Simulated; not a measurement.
## From CBrF3 to CBrCl3: predicting a member

On one C centre that keeps Br, n of the F ligands are replaced by Cl. The atomisation energy (no zero-point term) y in kJ/mol at CCSD(T)/def2-TZVPP. Shapes, held fixed at every level: PBE0-D4/def2-TZVP. Programs: an electronic-structure code.

```
molecule  n  y (kJ/mol)
   CBrF3  0        1696
 CBrClF2  1           ?
 CBrCl2F  2        1353
  CBrCl3  3        1199
```

Fit y = c + s·n to the known rows and predict CBrClF2.


1. Means of the 3 rows: n = 1.66667, y = 1416.0.
2. Σ(Δn)² = 4.6667, Σ(Δn·Δy) = -777, so the slope is -777/4.6667 = -166.5.
3. Intercept: 1416.0 − (-166.5) × 1.66667 = 1693.5. The largest residual of the fit is 7.5.
4. CBrClF2: 1693.5 + (-166.5) × 1 = 1527 kJ/mol.

The run gave 1519 kJ/mol, so the prediction is off by +8 kJ/mol, about the scatter of the fit. The steps per swap are -177, -166, -154 kJ/mol. The slope is only an average step. Other levels give for CBrClF2: HF/def2-SVP 958; r2SCAN-D4/def2-TZVPP 1614; BHLYP-D4/def2-TZVPP 1441 kJ/mol. Spin-orbit coupling of the free atoms (F 2, Cl 4 kJ/mol each; the atoms kept shift only the intercept) is left out. Relativity is left out for Br unless named. Correlated rows may include outer-core shells of Br, which these sets cover unevenly.

Timing: 16 timed runs behind this (inputs of 5 atoms) took 0.95 to 37 s of wall time each (median 3.2 s), on 2 to 4 threads of Arm Neoverse V1 or Arm Neoverse V2 (where recorded). Some hosts were shared, so the times are rough. The program was a development build.
